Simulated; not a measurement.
Geometry optimisation, RKS PBE/def2-SVP.

The input (input.yaml):

```yaml
crystal:
  periodic: [false, false, false]
  atoms:
    - { symbol: Ti, position_ang: [0.0, 0.0, 0.0] }
    - { symbol: Cl, position_ang: [0.0, 0.0, 2.72] }
    - { symbol: Cl, position_ang: [2.2349, 0.0, -0.7892] }
    - { symbol: "N", position_ang: [-0.9703, 1.681, -0.686] }
    - { symbol: H, position_ang: [-1.9904, 1.6258, -0.9687] }
    - { symbol: H, position_ang: [-0.4498, 2.6017, -0.7565] }
    - { symbol: O, position_ang: [-0.9043, -1.5667, -0.6394] }
    - { symbol: H, position_ang: [-1.359, -2.0324, 0.133] }
    - { symbol: Si, position_ang: [1.4405, -2.1875, 0.8703] }
    - { symbol: H, position_ang: [0.6218, -3.3902, 0.7481] }
    - { symbol: H, position_ang: [2.6437, -2.3339, 0.0564] }
    - { symbol: H, position_ang: [1.8191, -1.9972, 2.2675] }
    - { symbol: H, position_ang: [0.8386, -1.2734, 2.1941] }
basis:
  gaussian: { orbitals: def2-SVP }
hamiltonian:
  xc: pbe
relax:
  f_tol: 0.15
  max_steps: 25
  restrain:
    - { distance: [0, 8], at: 3.66, k: 30.0 }
    - { distance: [12, 1], at: 2.57, k: 30.0 }
    - { distance: [0, 1], at: 2.37, k: 30.0 }
    - { distance: [12, 8], at: 1.46, k: 30.0 }
```

Run as:

```bash
$ dft run input.yaml --threads 4 --pin off --max-ram 5120MiB --backend cpu --events-out ev --progress --plain --runs-dir out
```

Problem. Where does it end, and by what steps?

Solution. The run converged. The restraints hold the end off the free minimum; the threshold counts their pulls, which the force column leaves out. Restrained pairs: Ti1–Si9 (2.76 → 3.66 Å), Cl2–H13 (1.61 → 2.58 Å), Ti1–Cl2 (2.72 → 2.33 Å), Si9–H13 (1.72 → 1.48 Å). After 12 steps the energy has fallen by 4.345 eV (the restraints' own energy left out); H12 moved furthest, 1.40 Å.

```
step  energy less start (eV)  largest force component (eV/Å)  accepted
   0                  0.0000                           1.826       yes
   1                  0.2373                           3.005       yes
   2                  0.1798                           3.977       yes
   3                 -0.9129                           3.540       yes
   4                 -2.4451                           1.592       yes
   5                 -3.3090                           1.348       yes
   6                 -3.8654                           1.058       yes
   7                 -4.1672                           1.010       yes
   8                 -4.2784                           1.038       yes
   9                 -4.3097                           1.021       yes
  10                 -4.3280                           1.028       yes
  11                 -4.3391                           1.035       yes
  12                 -4.3452                           1.046       yes
```

```xyz
13
Properties=species:S:1:pos:R:3
Ti -0.068 0.384 0.088
Cl -0.293 0.757 2.380
Cl 2.028 0.727 -0.568
N -1.102 1.654 -0.773
H -1.927 1.457 -1.352
H -0.907 2.663 -0.744
O -0.736 -1.168 -0.437
H -0.972 -2.020 -0.024
Si 1.586 -2.647 1.311
H 0.418 -3.602 1.184
H 2.276 -2.544 -0.018
H 2.537 -3.201 2.339
H 1.085 -1.332 1.765
```

Run time: 30 s on 4 threads of Intel(R) Xeon(R) CPU @ 2.60GHz (Ice Lake), with other jobs on the host, peak memory 0.27 GiB.
